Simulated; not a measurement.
# Worked example: C5H9Br + C4H10S → C5H10S + C4H9Br

Gas-phase species: C5H9Br (bromocyclopentane) `BrC1CCCC1`, singlet; C4H10S `CCCCS`, singlet; C5H10S (cyclopentanethiol) `SC1CCCC1`, singlet; C4H9Br (1-bromobutane) `CCCCBr`, singlet. The partners trade Br for SH; both sit on C, so the bond types are kept.

Shapes, held fixed at every level: PBE0-D4/def2-TZVP. Flexible molecules stand in one conformer, not always the lowest. Programs: an electronic-structure code. The zero-point and thermal change to 298 K, harmonic and unscaled (PBE0-D4/def2-TZVP), is -0.3 kJ/mol.

At CCSD(T)/def2-TZVPP; 1 Eh = 2625.50 kJ/mol:

```
species   energy (Eh)
 C5H9Br  -2768.302714
 C4H10S   -555.887817
 C5H10S   -593.923341
 C4H9Br  -2730.266627
```

Problem. Work out ΔH(298 K) of the reaction at this level.

Solution. 
1. Products less reactants: (-593.923341) + (-2730.266627) − [(-2768.302714) + (-555.887817)] = 0.000563 Eh = +1.5 kJ/mol.
2. With the thermal change: +1.5 + (-0.3) = +1.2 kJ/mol.

Other levels give -1.5 (CCSD(T)/def2-SVP) to +1.9 kJ/mol (B2PLYP/def2-TZVPP). No measured value is set beside it here. Relativity is left out for Br. Outer-core shells of Br are correlated, in sets that cover them unevenly. The levels disagree on the sign, so it isn't settled. That is about zero within the method's error.

Time and hardware: 28 timed runs behind this (inputs of 14 to 16 atoms) took 1 s to 18 min of wall time each (median 7.5 s), on 2 to 4 threads of AMD EPYC 7R13 or Arm Neoverse V1 (where recorded), plus one NVIDIA H100 GPU for 21 of the runs. Some hosts and some GPUs were shared, so the times are rough. The program was a development build.
